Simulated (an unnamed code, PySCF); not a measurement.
Energy difference R1 + R2 → P1 + P2, each structure at its B3LYP-D3(BJ)/def2-TZVP stationary point, reached from a drawn start (curvature not checked).
R1: Cl4Ti (SMILES [Cl][Ti]([Cl])([Cl])[Cl]), charge 0, multiplicity 1.
P1: Cl3H2NTi (SMILES [NH2][Ti]([Cl])([Cl])[Cl]), charge 0, multiplicity 1.
R2: NH3 (SMILES N), charge 0, multiplicity 1.
P2, HCl (SMILES Cl) (charge 0, multiplicity 1):
```xyz
2

Cl     0.64100     0.00000     0.00000
H     -0.64100     0.00000     0.00000
```

P less R. No zero-point or thermal terms; no spin–orbit coupling.

Cores are frozen in the correlated methods.

Codes used: unnamed code (Gaussian basis) for Hartree–Fock, density functionals and correlated methods; PySCF for the D3/D4 terms. No computed number here is a measurement.

| level | reaction energy (kJ/mol) |
|---|---|
| PBE-D3(BJ)/def2-TZVPPD | 73.8 |
| BLYP-D3(BJ)/def2-TZVPPD | 74.3 |
| revPBE-D3(BJ)/def2-TZVPPD | 74.5 |
| B97M-V/def2-TZVPPD | 78.9 |
| B3LYP/def2-TZVPPD | 69.7 |
| B3LYP-D3(BJ)/def2-TZVPPD | 71.3 |
| wB97M-V/def2-TZVPPD | 64.5 |
| SCS-MP2/def2-QZVPPD | [?] |
| CCSD(T)/def2-TZVPPD | [?] |

What belongs in the gaps?


- SCS-MP2/def2-QZVPPD, reaction energy (kJ/mol): 73.4
- CCSD(T)/def2-TZVPPD, reaction energy (kJ/mol): 66.6

The unnamed code is a first-principles code.
